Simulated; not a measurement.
Results of a calculation; reference values are marked as such.
All-electron atom: Lr LXX in [Ar] 3d10 4s2 4p4.

Code: a radial shooting solver on a logarithmic mesh with Libxc functionals. Model: Dirac Kohn-Sham, relativistic LDA (MacDonald-Vosko exchange, VWN5 correlation), spin-unpolarised, spherical densities, finite nucleus; open shells fill j = l - 1/2 first; Fermi nuclear charge, rms radius 5.95 fm (estimated from 0.836 A^(1/3) + 0.57 fm).

Energy parts (Ry):
total: -66579.1055
kinetic: 89613.0571
electron-nucleus: -165892.0855
Hartree: 10276.8810
exchange-correlation: -576.9580

Orbitals (lengths in bohr, moments of r in powers of bohr; <r^-3> diverges for s and p1/2; r(max) is where P^2 peaks):
orbital  occ.  eigenvalue (Ry)  <r^-3>    r(max)  <1/r>
1s1/2       2        -11502.21       -  0.006544  151.5
2s1/2       2        -2514.167       -   0.04067  39.50
2p1/2       2        -2449.772       -   0.02790  39.58
2p3/2       4        -1955.340   53270   0.03830  25.96
3s1/2       2        -886.4813       -    0.1148  14.40
3p1/2       2        -857.4833       -    0.1052  14.33
3p3/2       4        -735.5447   14570    0.1249  10.70
3d3/2       4        -692.1963    2636   0.09473  10.58
3d5/2       6        -668.7534    1891   0.09976  9.941
4s1/2       2        -432.0089       -    0.2420  6.870
4p1/2       2        -418.9447       -    0.2355  6.798
4p3/2       2        -376.1709    5383    0.2658  5.514

The highest occupied level is 4p3/2 at -5118.1 eV. Summed over all electrons, <r^2> = 0.7500 bohr^2, which gives a Langevin (diamagnetic) susceptibility term of -0.594 x 10^-6 cm^3/mol. The electron density at the nucleus is 1.543e+07 e/bohr^3. For comparison, the ionisation energy in NIST's Atomic Spectra Database is 5160 eV (theoretical). In exact Kohn-Sham theory the highest level is minus the ionisation energy, but local and semilocal functionals leave it too shallow, through self-interaction and a potential that decays too fast; potentials with the right tail come closer. The density falls to 0.001 e/bohr^3 at r = 0.68 bohr.

Beside tabulated values, note that spin-unpolarised runs miss the spin-polarisation part of the exchange energy of open shells.

The run behind this took 0.07 s of wall time on one thread (processor not recorded).
